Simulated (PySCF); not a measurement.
Al (SMILES [Al-]), charge -1, triplet.

PySCF was given this input:
```python
from pyscf import gto, scf, mp

mol = gto.M(
    atom='''
Al    0.00000000    0.00000000    0.00000000
''',
    basis='def2-svpd',
    charge=-1,
    spin=2,
    verbose=3,
)

mf = scf.UHF(mol)
mf.kernel()

pt = mp.MP2(mf, frozen=5)
pt.kernel()
print('E(MP2) = %.10f' % pt.e_tot)
```

Problem. What does this run give for the SCF-reference <S^2>, number of basis functions, MP2 correlation energy, SCF-reference HOMO energy?

Solution. 
```
Quantity                       Result
-------------------------  ----------
SCF-reference <S^2>             2.022
number of basis functions          24
MP2 correlation energy     -0.0391 Eh
SCF-reference HOMO energy    -0.02 eV
```

These values belong to the state on which the SCF converged, which isn't shown to be the lowest.
